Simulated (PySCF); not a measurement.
Isomers of C9H8O, from PBE0-D3(BJ)/def2-SVP geometry optimisation, gas phase in PySCF. One conformer each, no zero-point energy, no frequencies.

Question: Which isomer lies lower at this level?
A. `[CH3:1][C:2]#[C:3][c:4]1[cH:5][cH:6][cH:7][c:8]([OH:9])[cH:10]1` with C7–C8–O9–H 180°: A = 3186, B = 681.9, C = 563.7 MHz, dipole 1.79 D
B. `[CH:1]#[C:2][c:3]1[cH:4][cH:5][c:6]([O:7][CH3:8])[cH:9][cH:10]1` with C5–C6–O7–C8 0°: A = 4864, B = 706.6, C = 619.4 MHz, dipole 2.11 D

Answer: A. That is `CC#Cc1cccc(O)c1`, 16.4 kcal/mol below the other.

| SMILES | mapped SMILES | E (Eh) | relative (kcal/mol) | relative (kJ/mol) | dipole (D) |
| --- | --- | --- | --- | --- | --- |
| CC#Cc1cccc(O)c1 | [CH3:1][C:2]#[C:3][c:4]1[cH:5][cH:6][cH:7][c:8]([OH:9])[cH:10]1 | -422.15747 | 0.0 | 0.0 | 1.79 |
| C#Cc1ccc(OC)cc1 | [CH:1]#[C:2][c:3]1[cH:4][cH:5][c:6]([O:7][CH3:8])[cH:9][cH:10]1 | -422.13135 | 16.4 | 68.6 | 2.11 |

As drawn, the lower has an O–H bond, which the higher lacks.

Timing: of two timed runs behind this (PBE0-D3(BJ)/def2-SVP geometry optimisation; inputs of 18 atoms), the shorter needed 77 s of wall time and the longer 1.8 min, on one thread of Arm Neoverse V1 (where recorded). Some hosts were shared with other jobs.
